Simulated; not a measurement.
Values are calculated unless marked as measured or tabulated.
Problem. The mean radii <r> (bohr) of the occupied orbitals of an atom or ion are listed with their occupations. Level of theory: Dirac Kohn-Sham, PBE, spin-unpolarised, spherical densities, finite nucleus; Fermi nuclear charge, rms radius of each element as measured or else 0.836 A^(1/3) + 0.57 fm (a radial shooting solver on a logarithmic mesh with Libxc functionals).

orbital  occ.      <r>
1s1/2       2  0.01070
2s1/2       2  0.04394
2p1/2       2  0.03454
2p3/2       4  0.04705
3s1/2       2   0.1157
3p1/2       2   0.1074
3p3/2       4   0.1297
3d3/2       4   0.1108
3d5/2       6   0.1171
4s1/2       2   0.2487
4p1/2       2   0.2446
4p3/2       4   0.2859
4d3/2       4   0.2780
4d5/2       6   0.2894
4f5/2       6   0.2696
4f7/2       8   0.2749
5s1/2       2   0.4974
5p1/2       2   0.5080
5p3/2       4   0.5919
5d3/2       4   0.6345
5d5/2       6   0.6612
6s1/2       2    1.053
6p1/2       2    1.140
5f5/2       6   0.8185
6p3/2       4    1.375
5f7/2       8   0.8398
6d3/2       3    1.780

Name the element and its charge. Open shells, if any, fill j = l - 1/2 first.

Solution. Z = 107, bohrium, charge +4: Bh4+ in [Rn] 5f14 6d3. The 1s radius gives Z: for a bare nucleus <r> = (2 gamma + 1)/(2Z) with gamma = sqrt(1 - (Z/c)^2), 0.01051 bohr for Z = 107, and screening makes it slightly larger (0.01070 here). The occupations add up to 103, and the charge is Z minus that.

The calculation behind this took 0.2 s on one thread (processor not recorded).
